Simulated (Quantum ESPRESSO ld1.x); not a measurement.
The numbers below are computed, except where a source is named.
Q: All-electron atom: Pa52+ in [Kr] 4d3. Level of theory: scalar-relativistic Kohn-Sham, LDA (Slater exchange, VWN5 correlation), spin-polarised, spherical densities, point nucleus; open shells are filled with parallel spins first (ld1.x of Quantum ESPRESSO 7.5). Some entries of the table are withheld. Estimate them.

orbital,occ.,eigenvalue (Ry),<r^2> (bohr^2),<r> (bohr)
1s up,1,-8504.27,0.0002697,0.01387
1s down,1,-8504.26,0.0002697,0.01387
2s up,1,-1746.92,0.004032,0.05821
2s down,1,-1746.59,0.004032,0.05821
2p up,3,-1489.86,0.003586,0.05409
2p down,3,-1489.57,0.003585,0.05409
3s up,1,-582.933,0.02530,0.1487
3s down,1,-582.704,0.02528,0.1487
3p up,3,-510.903,0.02680,0.1521
3p down,3,-510.655,0.02677,0.1520
3d up,5,-449.400,0.02205,0.1377
3d down,5,-449.091,0.02204,0.1376
4s up,1,-270.108,0.1008,0.2993
4s down,1,-269.314,0.1008,0.2993
4p up,3,-243.697,0.1111,0.3132
4p down,3,-242.916,0.1112,0.3133
4d up,3,(1),0.1104,0.3107
4d down,0,(2),0.1105,0.3108

A: 
(1) 4d up eigenvalue (Ry): -219.322
(2) 4d down eigenvalue (Ry): -218.538

The run behind this took 0.75 s (wall time) on one thread (processor not recorded).
